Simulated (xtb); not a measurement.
H$_{4}$Al$_{2}$Br$_{4}$N$_{2}$, singlet, at a GFN2-xTB geometry (such geometries of metal compounds can be far from the true shape); GFN2-xTB with GBSA(toluene) (xtb 6.7.1).

Here is a job for xtb.
```
$ xtb mol.xyz --gfn 2 --gbsa toluene --json

# file mol.xyz
12

Al     1.39388272    -0.03933318    -0.06067796
Al    -1.39334171     0.03951266     0.07194146
N      0.03942794     1.40161645    -0.00465320
H      0.01825740     2.02303642    -0.81903963
H      0.09563557     2.02841599     0.80399711
Br     2.51534429    -0.03656274     1.88518631
Br     2.28472899    -0.09935399    -2.12116057
N     -0.03755230    -1.40099420     0.04370314
H     -0.09356366    -2.04801947    -0.74879749
H     -0.01506056    -2.00168501     0.87353261
Br    -2.32318790     0.10031112     2.11540937
Br    -2.47761199     0.03536455    -1.89456277
```

Q: What does xtb print? Leave out banner, timings and long lists.

A: 
```
   ID    Z sym.   atoms
    1   13 Al     1, 2
    2    7 N      3, 8
    3    1 H      4, 5, 9, 10
    4   35 Br     6, 7, 11, 12

           -------------------------------------------------
          |                Calculation Setup                |
           -------------------------------------------------

           -------------------------------------------------
          |                 G F N 2 - x T B                 |
           -------------------------------------------------

      * Solvation model:               GBSA
        Solvent                        toluene
        Parameter file                 internal GFN2-xTB/GBSA
        Dielectric constant                7.0000E+00
        Reference state                gsolv [1 M gas/solution]
        Free energy shift                  4.5239E-03 Eh       2.8388E+00 kcal/mol
        Temperature                        2.9815E+02 K
        Density                            8.6700E-01 kg/L
        Solvent mass                       9.2140E+01 g/mol
        Interaction kernel             Still
        Born radius scaling (c1)           1.5686E+00
        Born radii integrator          GBOBC
        Born offset                        0.0000E+00 a0       0.0000E+00 AA
        H-bond correction              false
        Ion screening                  false
        Surface tension                    1.0000E-05 Eh       1.5569E+01 dyn/cm
        Grid points                               230 per atom

          ...................................................
          :                      SETUP                      :
          :.................................................:
          :  # basis functions                  72          :
          :  # atomic orbitals                  66          :
          :  # shells                           26          :
          :  # electrons                        48          :
          :  max. iterations                   250          :
          :  Hamiltonian                  GFN2-xTB          :
          :  restarted?                      false          :
          :  GBSA solvation                   true          :
          :  PC potential                    false          :
          :  electronic temp.          300.0000000     K    :
          :  accuracy                    1.0000000          :
          :  -> integral cutoff          0.2500000E+02      :
          :  -> integral neglect         0.1000000E-07      :
          :  -> SCF convergence          0.1000000E-05 Eh   :
          :  -> wf. convergence          0.1000000E-03 e    :
          :  Broyden damping             0.4000000          :
          :  net charge                          0          :
          :  unpaired electrons                  0          :
          ...................................................

 iter      E             dE          RMSdq      gap      omega  full diag
   1    -26.7449736 -0.267450E+02  0.853E+00    6.49       0.0  T
   2    -26.8553203 -0.110347E+00  0.979E+00    6.29       1.0  T
   3    -26.8797031 -0.243827E-01  0.666E+00    6.60       1.0  T
   4    -26.8764922  0.321088E-02  0.388E+00    6.02       1.0  T
   5    -26.8945060 -0.180138E-01  0.960E-01    6.32       1.0  T
   6    -26.8946798 -0.173740E-03  0.571E-01    6.38       1.0  T
   7    -26.8953508 -0.670988E-03  0.503E-01    6.35       1.0  T
   8    -26.8954478 -0.970325E-04  0.149E-01    6.36       1.0  T
   9    -26.8955045 -0.566928E-04  0.561E-02    6.34       1.0  T
  10    -26.8955079 -0.338999E-05  0.327E-02    6.34       1.0  T
  11    -26.8955095 -0.158786E-05  0.133E-02    6.34       2.2  T
  12    -26.8955095 -0.393056E-08  0.408E-03    6.34       7.1  T
  13    -26.8955096 -0.110622E-06  0.119E-03    6.34      24.2  T
  14    -26.8955096  0.231315E-07  0.214E-03    6.34      13.5  T
  15    -26.8955096 -0.240957E-07  0.483E-04    6.34      59.8  T
  16    -26.8955096 -0.158041E-08  0.924E-05    6.34     312.5  T

   *** convergence criteria satisfied after 16 iterations ***

         :::::::::::::::::::::::::::::::::::::::::::::::::::::
         ::                     SUMMARY                     ::
         :::::::::::::::::::::::::::::::::::::::::::::::::::::
         :: total energy             -26.762016045278 Eh    ::
         :: total w/o Gsasa/hb       -26.746228028164 Eh    ::
         :: gradient norm              0.007953971037 Eh/a0 ::
         :: HOMO-LUMO gap              6.340056359118 eV    ::
         ::.................................................::
         :: SCC energy               -26.895442011666 Eh    ::
         :: -> isotropic ES            0.110627081171 Eh    ::
         :: -> anisotropic ES          0.006285085786 Eh    ::
         :: -> anisotropic XC         -0.009707486566 Eh    ::
         :: -> dispersion             -0.015475887550 Eh    ::
         :: -> Gsolv                  -0.018358629154 Eh    ::
         ::    -> Gelec               -0.002570612040 Eh    ::
         ::    -> Gsasa               -0.020311896985 Eh    ::
         ::    -> Ghb                  0.000000000000 Eh    ::
         ::    -> Gshift               0.004523879872 Eh    ::
         :: repulsion energy           0.133425966388 Eh    ::
         :: add. restraining           0.000000000000 Eh    ::
         :: total charge               0.000000000000 e     ::
         :::::::::::::::::::::::::::::::::::::::::::::::::::::

           -------------------------------------------------
          |                Property Printout                |
           -------------------------------------------------

    * Orbital Energies and Occupations

         #    Occupation            Energy/Eh            Energy/eV
      -------------------------------------------------------------
         1        2.0000           -0.8506584             -23.1476
       ...           ...                  ...                  ...
        12        2.0000           -0.4878442             -13.2749
        13        2.0000           -0.4794715             -13.0471
        14        2.0000           -0.4613561             -12.5541
        15        2.0000           -0.4503805             -12.2555
        16        2.0000           -0.4495501             -12.2329
        17        2.0000           -0.4487735             -12.2117
        18        2.0000           -0.4481579             -12.1950
        19        2.0000           -0.4470809             -12.1657
        20        2.0000           -0.4463045             -12.1446
        21        2.0000           -0.4429667             -12.0537
        22        2.0000           -0.4426121             -12.0441
        23        2.0000           -0.4408965             -11.9974
        24        2.0000           -0.4376091             -11.9079 (HOMO)
        25                         -0.2046163              -5.5679 (LUMO)
        26                         -0.1768911              -4.8135
        27                         -0.1676327              -4.5615
        28                         -0.1541553              -4.1948
        29                         -0.1479812              -4.0268
        30                         -0.1474420              -4.0121
        31                         -0.0756485              -2.0585
        32                         -0.0613203              -1.6686
        33                         -0.0592570              -1.6125
        34                         -0.0589794              -1.6049
        35                         -0.0589115              -1.6031
       ...                                ...                  ...
        66                          2.7373027              74.4858
      -------------------------------------------------------------
                  HL-Gap            0.2329928 Eh            6.3401 eV
             Fermi-level           -0.3211127 Eh           -8.7379 eV

     #   Z          covCN         q      C6AA      α(0)
     1  13 Al       3.893     0.408    92.489    19.597
     2  13 Al       3.893     0.408    92.489    19.597
     3   7 N        3.258    -0.346    28.894     7.984
     4   1 H        0.860     0.218     1.017     1.580
     5   1 H        0.860     0.219     1.016     1.579
     6  35 Br       0.793    -0.250   191.639    22.319
     7  35 Br       0.793    -0.249   191.596    22.316
     8   7 N        3.258    -0.346    28.894     7.984
     9   1 H        0.860     0.218     1.017     1.580
    10   1 H        0.860     0.219     1.016     1.579
    11  35 Br       0.793    -0.250   191.639    22.319
    12  35 Br       0.793    -0.249   191.596    22.316

 Mol. C6AA /au·bohr⁶  :       7871.784967
 Mol. C8AA /au·bohr⁸  :     472738.975843
 Mol. α(0) /au        :        150.751062

Wiberg/Mayer (AO) data.
largest (>0.10) Wiberg bond orders for each atom

 ---------------------------------------------------------------------------
     #   Z sym  total        # sym  WBO       # sym  WBO       # sym  WBO
 ---------------------------------------------------------------------------
     1  13 Al   3.953 --     7 Br   1.151     6 Br   1.149     3 N    0.717
                             8 N    0.717
     2  13 Al   3.953 --    12 Br   1.151    11 Br   1.149     8 N    0.717
                             3 N    0.717
     3   7 N    3.396 --     4 H    0.887     5 H    0.887     1 Al   0.717
                             2 Al   0.717
     4   1 H    0.952 --     3 N    0.887
     5   1 H    0.952 --     3 N    0.887
     6  35 Br   1.284 --     1 Al   1.149
     7  35 Br   1.286 --     1 Al   1.151
     8   7 N    3.396 --     9 H    0.887    10 H    0.887     1 Al   0.717
                             2 Al   0.717
     9   1 H    0.952 --     8 N    0.887
    10   1 H    0.952 --     8 N    0.887
    11  35 Br   1.284 --     2 Al   1.149
    12  35 Br   1.286 --     2 Al   1.151
 ---------------------------------------------------------------------------

Topologies differ in total number of bonds
Writing topology from bond orders to xtbtopo.mol

molecular dipole:
                 x           y           z       tot (Debye)
 q only:        0.001       0.000       0.025
   full:        0.002       0.001       0.032       0.081
molecular quadrupole (traceless):
                xx          xy          yy          xz          yz          zz
 q only:      -12.710       0.944      21.518       0.172      -0.529      -8.807
  q+dip:      -14.840       1.388      35.849      -0.320      -0.973     -21.009
   full:      -12.186       1.311      35.844      -0.574      -1.012     -23.658

           -------------------------------------------------
          | TOTAL ENERGY              -26.762016045278 Eh   |
          | GRADIENT NORM               0.007953971037 Eh/α |
          | HOMO-LUMO GAP               6.340056359118 eV   |
           -------------------------------------------------

normal termination of xtb
```
